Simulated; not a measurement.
Born–Oppenheimer molecular dynamics of BF₃H₂ (6 atoms, charge 0, multiplicity 1). It starts at the highest image of a converged band, a first-order saddle point between two minima.

Computed with RKS PBE0-D4/def2-SVP.

| Quantity | Value |
| --- | --- |
| ensemble | NVE (velocity Verlet) |
| time step | 0.5 fs |
| steps asked | 200 |
| starting velocities drawn for | 300 K |
| seed | 4970 |

First frame:

```xyz
6
Properties=species:S:1:pos:R:3
B 0.014 -0.260 0.008
F 0.014 0.072 1.578
F 1.152 0.146 -0.531
F -1.145 0.100 -0.521
H 0.041 -1.562 0.329
H 0.035 -1.022 1.272
```

Question: What does the run give?

Answer: The run went to its last step.

- steps done: 200
- time covered: 100 fs
- mean temperature over the second half: 1186 K
- spread of the potential energy over the second half: 4.1 meV per atom
- mean potential energy of the second half above the start: -76.4 meV per atom

The conserved energy stayed within 0.083 meV per atom of its start (net change -0.022 meV per atom), so the integration is sound. The kinetic energy rose, since the run started high on the potential surface and went downhill. It ends in pieces (BF2H + FH), so much of that is their flight and rotation, not heat. A run of 0.1 ps of so small a system gives no equilibrium averages. The orbitals stay closed-shell, which can raise the energy where a bond breaks towards radicals; this wasn't checked here.

Question: What happens to the structure?

Answer: Between its relaxed ends the band would form B1–H5, F2–H6 and break B1–F2, H5–H6. These pairs go: B1–H5 1.34 → 1.21 Å, F2–H6 1.14 → 0.94 Å, B1–F2 1.60 → 4.25 Å, H5–H6 1.09 → 4.52 Å. In the last frame they stand as after the step (other bonds may differ from the relaxed reactants and products). It ends as BF2H + FH. Pairs count as bonded within 1.25 times the sum of covalent radii (0.12 Å more for H–H). This is one draw of velocities; another would differ in detail.

Question: How do temperature and energy run in time?

Answer: 
```tsv
time (fs)	T (K)	potential energy less start (eV)	conserved less start (meV/atom)
0	300	0.000	0.00
3	302	-0.001	0.02
6	375	-0.039	0.01
9	605	-0.158	-0.02
12	865	-0.292	0.01
15	1151	-0.441	-0.07
18	1289	-0.512	-0.07
21	1299	-0.517	0.01
24	1321	-0.528	0.00
27	1298	-0.517	-0.06
30	1266	-0.500	-0.03
33	1241	-0.487	0.03
36	1200	-0.466	0.00
39	1171	-0.451	-0.07
42	1152	-0.441	-0.03
45	1158	-0.443	0.03
48	1214	-0.473	-0.02
51	1229	-0.481	-0.07
54	1223	-0.477	-0.02
57	1239	-0.485	0.04
60	1244	-0.488	-0.01
63	1232	-0.482	-0.07
66	1180	-0.455	-0.03
69	1124	-0.426	0.04
72	1166	-0.448	-0.02
75	1187	-0.459	-0.07
78	1177	-0.453	-0.01
81	1187	-0.458	0.05
84	1183	-0.456	-0.01
87	1219	-0.476	-0.07
90	1225	-0.479	-0.02
93	1150	-0.439	0.03
96	1126	-0.428	-0.04
99	1075	-0.401	-0.06
```

Run time: 5.5 min on 1 thread of Arm Neoverse V1, on a shared host, peak memory 0.12 GiB.
